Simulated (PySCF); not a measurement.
I₄Ti, charge -1, doublet, at a GFN2-xTB geometry (such geometries of metal compounds can be far from the true shape) (the multiplicity is a formal guess) (core potentials on I); DF-PBE0/def2-SVP (PySCF).

This input is right and runs as meant.

PySCF was given this input:
```python
from pyscf import gto, scf, dft

mol = gto.M(
    atom='''
Ti    0.000000    0.000000   -0.000000
I     2.139897   -0.608147   -1.527895
I     0.804599    0.451433    2.536197
I    -1.198642    2.214401   -0.971159
I    -1.745854   -2.057688   -0.037143
''',
    basis='def2-svp',
    ecp={'I': 'def2-svp'},
    charge=-1,
    spin=1,
    verbose=4,
)

mf = dft.UKS(mol)
mf.xc = 'pbe0'
mf = mf.density_fit(auxbasis='def2-universal-jkfit')
mf.kernel()
mf.analyze()
```

It converges to -2040.35874 Eh.

Edit:
```diff
     charge=-1,
-    spin=1,
 )
```

Predict the outcome of the edited job.

spin was left out for an open shell. The program stops before any SCF cycle: `RuntimeError: Electron number 123 and spin 0 are not consistent`.

Edit:
```diff
     atom='''
-Ti    0.000000    0.000000   -0.000000
-I     2.139897   -0.608147   -1.527895
-I     0.804599    0.451433    2.536197
-I    -1.198642    2.214401   -0.971159
-I    -1.745854   -2.057688   -0.037143
+Ti    0.00000000    0.00000000   -0.00000000
+I     4.04381889   -1.14923065   -2.88730378
+I     1.52047188    0.85308479    4.79271707
+I    -2.26510469    4.18461216   -1.83522400
+I    -3.29918606   -3.88846630   -0.07018928
 ''',
```

What does the program do after this edit?

Coordinates in bohr were typed where the program reads ångström. The run doesn't converge: `SCF not converged.`.

Edit:
```diff
 mf.xc = 'pbe0'
+mf.max_cycle = 4
 mf = mf.density_fit(auxbasis='def2-universal-jkfit')
```

Predict the outcome of the edited job.

max_cycle is too small for the SCF. The run doesn't converge: `SCF not converged.`.
